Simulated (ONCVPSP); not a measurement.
**Pseudopotential generation for berkelium (Bk): ONCV, PBEsol, scalar-relativistic.**

Input for ONCVPSP 4.0.1:

```
# ATOM AND REFERENCE CONFIGURATION
# atsym  z   nc   nv     iexc    psfile
  Bk 97.00   14    3  -116133      upf
#
#   n    l    f
    1    0    2.00
    2    0    2.00
    2    1    6.00
    3    0    2.00
    3    1    6.00
    3    2   10.00
    4    0    2.00
    4    1    6.00
    4    2   10.00
    4    3   14.00
    5    0    2.00
    5    1    6.00
    5    2   10.00
    6    0    2.00
    5    3    9.00
    6    1    6.00
    7    0    2.00
#
# PSEUDOPOTENTIAL AND OPTIMIZATION
# lmax
    3
#
#   l,   rc,      ep,       ncon, nbas, qcut
    0    2.70    0.00    4    8    2.90
    1    1.90    0.00    3    8    5.20
    2    2.60    0.41    4    9    4.30
    3    0.95    0.00    5    8   10.70
#
# LOCAL POTENTIAL
# lloc, lpopt,  rc(5),   dvloc0
    3    5    0.95    0.00
#
# VANDERBILT-KLEINMAN-BYLANDER PROJECTORs
# l, nproj, debl
    0    2    1.20
    1    1    1.00
    2    3    1.50
    3    0    0.40
#
# MODEL CORE CHARGE
# icmod, fcfact, rcfact
    3    5.75    1.35
#
# LOG DERIVATIVE ANALYSIS
# epsh1, epsh2, depsh
   -2.00    5.00    0.02
#
# OUTPUT GRID
# rlmax, drl
    6.00    0.01
#
# TEST CONFIGURATIONS
# ncnf
    4
# nvcnf
#   n    l    f
    3
    5    3    9.00
    6    1    6.00
    7    0    1.00
#
    3
    5    3    9.00
    6    1    6.00
    7    0    0.00
#
    3
    5    3    8.00
    6    1    6.00
    7    0    0.00
#
    4
    5    3    9.00
    6    1    6.00
    7    0    0.00
    7    1    1.00
#
```

Command:

```bash
oncvpsp.x < Bk.dat > Bk.out
```

Resulting log (shortened: citation, most of the input echo, consistency checks and plot data are left out):

```
ONCVPSP  (Optimized Norm-Conservinng Vanderbilt PSeudopotential)
scalar-relativistic version 4.0.1

#   n    l    f        energy (Ha)
    1    0    2.00    -4.8630459E+03
    2    0    2.00    -9.2813088E+02
    2    1    6.00    -7.5468691E+02
    3    0    2.00    -2.3823758E+02
    3    1    6.00    -1.9074426E+02
    3    2   10.00    -1.5314753E+02
    4    0    2.00    -6.2515649E+01
    4    1    6.00    -4.7053528E+01
    4    2   10.00    -3.2751125E+01
    4    3   14.00    -1.8009087E+01
    5    0    2.00    -1.4174704E+01
    5    1    6.00    -9.2705427E+00
    5    2   10.00    -4.4589387E+00
    6    0    2.00    -2.0041028E+00
    5    3    9.00    -1.3239680E-01
    6    1    6.00    -8.7402846E-01
    7    0    2.00    -1.4585076E-01

Reference configufation results
  iterations    33
  all-electron total energy (Ha)   -3.20698735D+04

Begin loop to  construct optimized pseudo wave functions
and semi-local pseudopoentials for all angular momenta

   Wellstate for l =  0  n =  8
     eigenvalue =   1.0541
     asymptotic potential =   1.5541
     half-point radius =  4.2147

Calculating optimized projector #   1

 for l=   0

    Fraction of norm inside rc  0.171564
    Optimizing pswf for qcut=   2.91 a_B^-1,  ecut=   4.22 Ha
    Residual kinetic energy error=  1.58D-04 Ha
 ERROR pspot:  first pseudo wave function has node,          program will stop
 ERROR pspot: try changing psp parameters for this l
```

The run stopped because the optimised pseudo-wave of the first projector has a node, so the radial equation cannot be inverted for a potential.

The run took about 0.46 s on one core of a shared server CPU.
